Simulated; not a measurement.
`[OH][In]([F])[O][SiH3]` + H–F → `[F][In]([F])[O][SiH3]` + H₂O at 700 K and 1 bar (ligand exchange at the In–O bond).

Isolated molecules relaxed with PBE0-D4/def2-TZVP; ΔE leaves out vibrations. CBS: MP2 limit from def2 TZ/QZ plus the TZ coupled-cluster correction, frozen cores. This one scheme is used for every species. def2 core potentials past Kr. For In outer-core shells are correlated without core-valence functions, which leaves a few kJ/mol of doubt a bond. One conformer a species, not always the lowest.

| species | CCSD(T)/CBS energy (Eh) | H − E (kJ/mol) | S (J/(mol·K)) |
| --- | --- | --- | --- |
| `[OH][In]([F])[O][SiH3]` | -731.53890 | 199.1 | 527.8 |
| H–F | -100.39570 | 45.2 | 198.5 |
| `[F][In]([F])[O][SiH3]` | -755.56161 | 162.7 | 514.4 |
| H₂O | -76.37941 | 80.5 | 218.4 |

H − E and S are ideal-gas, rigid-rotor, harmonic terms from PBE0-D4/def2-TZVP, for one conformer and one mirror image of each species. 1 Eh = 2625.50 kJ/mol, R = 8.31446 J/(mol·K).

Q: By hand: ΔE, ΔH, ΔS and ΔG.

A: ΔE = (-755.56161) + (-76.37941) − (-731.53890) − (-100.39570) = -0.00642 Eh = -16.9 kJ/mol. Δ(H − E) = 162.7 + 80.5 − 199.1 − 45.2 = -1.1, so ΔH = -18.0 kJ/mol. ΔS = 514.4 + 218.4 − 527.8 − 198.5 = 6.5 J/(mol·K). ΔG = -18.0 − 700 × (6.5)/1000 = -22.6 kJ/mol.

Q: By hand: the equilibrium constant, and the temperature at which ΔG would vanish if ΔH and ΔS stayed fixed.

A: log₁₀ K = −ΔG/(RT ln 10) = 1.7. ΔH and −TΔS have one sign here, so there is no such temperature.

The number of gas molecules stays the same, so ΔS is small and ΔH decides. A doubt of 5 kJ/mol in ΔE shifts log₁₀ K by 0.4 here. Other conformers and mirror images would add mixing entropy, several J/(mol·K) or more a flexible species. Modes under 60 cm⁻¹, often nearly free rotors, make the harmonic entropy too high. These are equilibria of isolated gas molecules and say nothing of rates. Largest T1 diagnostic: 0.017 (customary marks: 0.02 for closed shells, 0.045 for open ones).

ΔS is within the doubt of such terms, so its sign, and with it that verdict, could turn.

Wall-clock times of runs on species here (2 to 9 atoms): PBE0-D4/def2-TZVP relaxation (4 runs), 0.76 to 70 s each; PBE0-D4/def2-TZVP vibrational analysis (4 runs), 0.8 s to 2.5 min each. They ran on 2 to 4 threads of Arm Neoverse V1 or Arm Neoverse V2 (where recorded). Some hosts were shared, so the times are rough. The program was a development build.
